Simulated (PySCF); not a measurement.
# Distorted geometries of [Lu(HCN)2]3+

[Lu(HCN)2]3+ (singlet in the valence; each metal's 4f electrons, 14 of them, lie in its core potential, out of spins and levels). PySCF 2.14.0, RKS TPSS, Lu lcecp-1-SVP with ECP60, N def2-SVP, C def2-SVP, H def2-SVP; non-relativistic Hamiltonian with scalar-relativistic core potentials where named; density fitting; no spin-orbit coupling. Relaxed geometry:

```xyz
7

Lu   -0.0331   -1.3993    0.0000
N    -0.0044   -0.1878    1.8465
C     0.0101    0.4271    2.8415
H     0.0238    1.0092    3.7878
N    -0.0044   -0.1878   -1.8465
C     0.0101    0.4271   -2.8415
H     0.0238    1.0092   -3.7878
```

Problem. Order these distorted geometries by energy above the relaxed one, lowest first.
A.
```xyz
7

Lu    0.0319   -1.4191   -0.0831
N    -0.1498   -0.1162    1.8206
C    -0.0767    0.5951    2.7766
H    -0.0493    1.0681    3.7624
N     0.1754   -0.2381   -1.8192
C     0.1094    0.2902   -2.6574
H    -0.0150    0.9180   -3.7999
```
B.
```xyz
7

Lu    0.1802   -1.6633    0.0351
N    -0.0231   -0.1355    1.8581
C     0.1477    0.3461    2.7238
H    -0.0797    0.9810    4.1203
N    -0.1781   -0.0690   -1.9876
C     0.2428    0.4161   -2.8801
H    -0.2638    1.2225   -3.8695
```
C.
```xyz
7

Lu   -0.0648   -1.3784   -0.0235
N     0.0254   -0.1870    1.8635
C     0.0258    0.4754    2.8118
H    -0.0122    1.0068    3.8148
N     0.0179   -0.2085   -1.8380
C     0.0155    0.3873   -2.8322
H     0.0183    1.0023   -3.7963
```

Solution. C (0.09 eV), A (3.51 eV), B (6.67 eV).

Problem. Which forces (eV/Å) act in the one that lies 0.09 eV up?

Solution. 
```
Lu   0.04 -0.28  0.78
N   -0.02 -0.75 -1.71
C   -0.13  0.81  2.27
H    0.11 -0.15 -0.80
N   -0.06 -0.44  0.68
C    0.06  1.37 -1.99
H    0.00 -0.56  0.76
```
Forces carry noise of the integration grid, about 0.01 to 0.03 eV/Å.

No frequency check is given that shows the relaxed geometry to be a minimum. An lcecp potential fixes the number of 4f electrons, so in runs with it no electron can move into or out of that shell.

Timing: 4 timed runs behind this (inputs of 7 atoms) took 4.8 s to 2.1 min of wall time each, on 2 threads of Intel Xeon 6975P-C (Granite Rapids). The hosts were shared with other jobs, which can slow a run.
